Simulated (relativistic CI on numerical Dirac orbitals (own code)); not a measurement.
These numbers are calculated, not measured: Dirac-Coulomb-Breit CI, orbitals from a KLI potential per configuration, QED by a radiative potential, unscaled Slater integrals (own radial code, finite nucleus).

CI space (outside the closed core [Ne]): 3s2 3p6 3d10, 3s2 3p6 3d9 4s, 3s2 3p6 3d9 4p, 3s2 3p6 3d9 4d, 3s2 3p5 3d10 4s, 3s2 3p6 3d9 4f, 3s2 3p6 3d8 4s2, 3s2 3p5 3d10 4p, 3s2 3p6 3d8 4s 4p, 3s2 3p5 3d10 4d, 3s2 3p6 3d9 5s, 3s2 3p6 3d8 4s 4d, 3s2 3p6 3d8 4p2, 3s2 3p5 3d10 4f, 3s2 3p5 3d9 4s2, 3s 3p6 3d10 4s, 3s2 3p6 3d9 5p, 3s2 3p6 3d8 4p 4d, 3s2 3p6 3d9 5d, 3s2 3p5 3d9 4s 4p, 3s2 3p6 3d9 5f, 3s2 3p6 3d9 5g, 3s 3p6 3d10 4p, 3s2 3p6 3d8 4d2, 3s2 3p5 3d9 4s 4d, 3s2 3p5 3d9 4p2, 3s2 3p4 3d10 4s2, 3s 3p6 3d9 4s2, 3s2 3p6 3d9 6s, 3s2 3p5 3d10 5s, 3s 3p6 3d10 4d, 3s2 3p5 3d9 4p 4d, 3s2 3p6 3d9 6p, 3s2 3p6 3d9 6d, 3s2 3p4 3d10 4s 4p, 3s2 3p5 3d10 5p. Levels of other configurations are missing.

At this charge energies of transitions that change n are usually good to better than 1 %, and those within a shell (Δn = 0) to a few per cent.

Outline of the computed level scheme of No LXXV. Lowest level of each configuration: 3s2 3p6 3d10 1S_0 at 0.00 eV; 3s2 3p6 3d9 4s 3D_3 at 3346.62 eV; 3s2 3p6 3d9 4p 3P°_2 at 3521.86 eV; 3s2 3p5 3d10 4s 3P°_2 at 4255.45 eV; 3s2 3p6 3d9 4d 3P_1 at 4331.40 eV; 3s2 3p5 3d10 4p 3D_2 at 4433.93 eV; 3s2 3p6 3d9 4f 3P°_0 at 4689.68 eV.

Some strong electric-dipole decays among the lowest 45 levels: 3s2 3p5 3d10 4s 1P°_1 → 3s2 3p6 3d10 1S_0 (1.1e+14 s⁻¹); 3s2 3p6 3d9 4p 1P°_1 → 3s2 3p6 3d10 1S_0 (7.6e+13 s⁻¹); 3s2 3p6 3d9 4p 3D°_1 → 3s2 3p6 3d10 1S_0 (4.9e+13 s⁻¹); 3s2 3p5 3d10 4p 3P_1 → 3s2 3p6 3d9 4p 3P°_2 (1.1e+13 s⁻¹); 3s2 3p6 3d9 4d 3G_3 → 3s2 3p6 3d9 4p 3F°_2 (1.1e+13 s⁻¹); 3s2 3p6 3d9 4d 3G_4 → 3s2 3p6 3d9 4p 3F°_3 (1.1e+13 s⁻¹); 3s2 3p6 3d9 4p 3P°_1 → 3s2 3p6 3d10 1S_0 (1.0e+13 s⁻¹); 3s2 3p6 3d9 4p 3F°_3 → 3s2 3p6 3d9 4s 3D_2 (9.1e+12 s⁻¹).

LS names give the leading component of a level, which can be under half, so a name can repeat, a term be missing and a line seem to break the LS rules.

Cost: the run behind this took 3.8 s of wall time on one thread (processor not recorded).
